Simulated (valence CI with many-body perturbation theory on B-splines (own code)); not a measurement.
## Sg LVIII: M1 decay

Calculated by relativistic CI+MBPT: three valence electrons over a frozen Dirac-Fock core [Kr] 4d10, a basis of 8 s, 8 p, 9 d, 9 f, 6 g, 3 h, 2 i functions for each j, with the one-electron correlation potential Σ1 (screened to all orders), the two-electron term Σ2, the three-electron term Σ3, Breit, model QED; selected single and double excitations, second order for the rest (own B-spline code, finite nucleus).

The last digits are not significant, and no measured levels were compared; by estimate large intervals hold to a few tenths of a per cent, small ones and those within an open d or f shell to about a per cent. Core correlation moves these levels by up to 10000 cm⁻¹, and in measured spectra 5 to 20 % of such shifts remained as error; rates that hang on mixing are uncertain with them. Only levels of the ground parity were solved; by the run's estimate the other parity begins above the list, which can be wrong where configurations are misplaced. The start configuration was taken from a lighter ion of the sequence.

Lines 51 to 100 of 120 in falling wavelength, among levels below 130.23 eV, chosen from the decays that carry over 1 % of a level's rate. Wavelengths and rates use the calculated energies. Weak lines are less certain than strong ones. Lines between different terms over intervals too small for the method are left out, as are lines whose strength nearly cancels. The highest levels of a list are the least certain. Branching is blank where the lifetime is uncertain.

Levels are named by their leading jj configuration (3d3/2^4 stands for four electrons in 3d with j = 3/2), which in mixed levels can hold well under half, so a name can repeat and another be missing. Letters in brackets count levels of one name in rising energy.

```
λ vac (Å)                       Upper                       Lower  Type   A (s⁻¹)  Branch %
    389.7       (4f5/2 4f7/2^2) J=1/2       (4f5/2^2 4f7/2) J=1/2    M1  3.42e+04      10.4
    387.4   (4f5/2 4f7/2^2) J=5/2 [a]   (4f5/2^2 4f7/2) J=7/2 [b]    M1  4.87e+04      14.6
    385.5   (4f5/2 4f7/2^2) J=9/2 [b]   (4f5/2^2 4f7/2) J=7/2 [b]    M1  3.50e+05      70.6
    385.4  (4f5/2 4f7/2^2) J=13/2 [b]  (4f5/2^2 4f7/2) J=11/2 [b]    M1  7.86e+04      41.9
    384.4   (4f5/2 4f7/2^2) J=7/2 [a]   (4f5/2^2 4f7/2) J=7/2 [a]    M1  1.19e+05      23.4
    383.2      (4f5/2 4f7/2^2) J=15/2      (4f5/2^2 4f7/2) J=13/2    M1  1.67e+05          
    380.9  (4f5/2 4f7/2^2) J=11/2 [a]      (4f5/2^2 4f7/2) J=13/2    M1  2.29e+04       7.0
    379.4   (4f5/2 4f7/2^2) J=7/2 [a]   (4f5/2^2 4f7/2) J=5/2 [a]    M1  3.39e+05      66.4
    372.4            (4f7/2^3) J=11/2   (4f5/2 4f7/2^2) J=9/2 [b]    M1  2.37e+05      33.0
    368.6   (4f5/2 4f7/2^2) J=3/2 [a]   (4f5/2^2 4f7/2) J=3/2 [a]    M1  4.26e+05      80.5
    364.8   (4f5/2 4f7/2^2) J=3/2 [a]   (4f5/2^2 4f7/2) J=5/2 [a]    M1  6.24e+04      11.8
    360.8             (4f7/2^3) J=9/2   (4f5/2 4f7/2^2) J=7/2 [a]    M1  2.91e+05      40.8
    360.7   (4f5/2 4f7/2^2) J=7/2 [b]   (4f5/2^2 4f7/2) J=9/2 [b]    M1  4.16e+03       1.1
    360.5   (4f5/2 4f7/2^2) J=3/2 [b]   (4f5/2^2 4f7/2) J=3/2 [b]    M1  1.36e+05      22.8
    360.5  (4f5/2 4f7/2^2) J=13/2 [a]  (4f5/2^2 4f7/2) J=11/2 [a]    M1  6.26e+05      91.0
    359.3   (4f5/2 4f7/2^2) J=3/2 [b]       (4f5/2^2 4f7/2) J=1/2    M1  2.80e+05      47.0
    358.9   (4f5/2 4f7/2^2) J=3/2 [b]   (4f5/2^2 4f7/2) J=5/2 [b]    M1  8.07e+04      13.6
    358.2   (4f5/2 4f7/2^2) J=9/2 [a]   (4f5/2^2 4f7/2) J=9/2 [a]    M1  3.78e+05      66.3
    357.6             (4f7/2^3) J=9/2  (4f5/2 4f7/2^2) J=11/2 [a]    M1  8.35e+04      11.7
    349.5   (4f5/2^2 4f7/2) J=9/2 [a]             (4f5/2^3) J=9/2    M1  2.59e+05      99.8
    345.8  (4f5/2 4f7/2^2) J=13/2 [b]      (4f5/2^2 4f7/2) J=15/2    M1  2.64e+04      14.1
    344.3   (4f5/2 4f7/2^2) J=5/2 [b]   (4f5/2^2 4f7/2) J=3/2 [b]    M1  1.32e+05      18.4
    344.1  (4f5/2 4f7/2^2) J=11/2 [a]   (4f5/2^2 4f7/2) J=9/2 [a]    M1  2.09e+05      64.1
    343.6             (4f7/2^3) J=9/2   (4f5/2 4f7/2^2) J=9/2 [a]    M1  2.90e+05      40.7
    342.9   (4f5/2 4f7/2^2) J=5/2 [b]   (4f5/2^2 4f7/2) J=5/2 [b]    M1  2.86e+05      39.8
    341.2   (4f5/2 4f7/2^2) J=7/2 [a]   (4f5/2^2 4f7/2) J=9/2 [a]    M1  9.49e+03       1.9
    340.8   (4f5/2 4f7/2^2) J=5/2 [a]   (4f5/2^2 4f7/2) J=7/2 [a]    M1  9.63e+04      28.9
    340.1   (4f5/2 4f7/2^2) J=5/2 [a]   (4f5/2^2 4f7/2) J=3/2 [a]    M1  1.11e+05      33.4
    339.3   (4f5/2 4f7/2^2) J=9/2 [b]   (4f5/2^2 4f7/2) J=7/2 [a]    M1  3.88e+04       7.8
    338.1            (4f7/2^3) J=15/2  (4f5/2 4f7/2^2) J=13/2 [a]    M1  4.94e+05      71.5
    336.8   (4f5/2 4f7/2^2) J=5/2 [a]   (4f5/2^2 4f7/2) J=5/2 [a]    M1  4.01e+04      12.1
    335.8      (4f5/2 4f7/2^2) J=17/2      (4f5/2^2 4f7/2) J=15/2    M1  1.69e+05      99.0
    333.4   (4f5/2^2 4f7/2) J=5/2 [b]             (4f5/2^3) J=3/2    M1  1.11e+05      39.9
    333.1       (4f5/2^2 4f7/2) J=1/2             (4f5/2^3) J=3/2    M1  1.98e+05      99.3
    332.0   (4f5/2^2 4f7/2) J=3/2 [b]             (4f5/2^3) J=3/2    M1  3.25e+03       3.2
    331.3   (4f5/2 4f7/2^2) J=5/2 [c]   (4f5/2^2 4f7/2) J=7/2 [c]    M1  2.34e+05      58.9
    329.3   (4f5/2 4f7/2^2) J=9/2 [c]   (4f5/2^2 4f7/2) J=9/2 [b]    M1  7.46e+04          
    322.4   (4f5/2 4f7/2^2) J=7/2 [b]   (4f5/2^2 4f7/2) J=5/2 [b]    M1  2.70e+05      71.3
    320.6   (4f5/2 4f7/2^2) J=5/2 [b]   (4f5/2^2 4f7/2) J=7/2 [b]    M1  1.22e+05      16.9
    319.4       (4f5/2 4f7/2^2) J=1/2   (4f5/2^2 4f7/2) J=3/2 [a]    M1  2.30e+04       7.0
    315.5   (4f5/2 4f7/2^2) J=9/2 [a]  (4f5/2^2 4f7/2) J=11/2 [a]    M1  5.97e+04      10.5
    315.5            (4f7/2^3) J=11/2   (4f5/2 4f7/2^2) J=9/2 [a]    M1  1.42e+05      19.7
    314.0  (4f5/2 4f7/2^2) J=11/2 [b]      (4f5/2^2 4f7/2) J=13/2    M1  2.71e+04          
    313.5   (4f5/2^2 4f7/2) J=7/2 [a]             (4f5/2^3) J=9/2    M1  6.30e+04      89.9
    309.4  (4f5/2 4f7/2^2) J=13/2 [b]      (4f5/2^2 4f7/2) J=13/2    M1  7.81e+04      41.7
    304.6  (4f5/2 4f7/2^2) J=11/2 [a]  (4f5/2^2 4f7/2) J=11/2 [a]    M1  7.40e+04      22.7
    302.7   (4f5/2 4f7/2^2) J=7/2 [c]   (4f5/2^2 4f7/2) J=9/2 [b]    M1  1.58e+05      65.5
    302.6   (4f5/2 4f7/2^2) J=7/2 [b]   (4f5/2^2 4f7/2) J=7/2 [b]    M1  3.22e+04       8.5
    300.0   (4f5/2 4f7/2^2) J=9/2 [c]  (4f5/2^2 4f7/2) J=11/2 [b]    M1  9.95e+04          
    296.1   (4f5/2 4f7/2^2) J=3/2 [b]   (4f5/2^2 4f7/2) J=5/2 [a]    M1  9.57e+04      16.1
```

Timing: the run behind this took 1.7 min on one thread of Arm Neoverse V1. The host was shared with other jobs, which can slow a run.
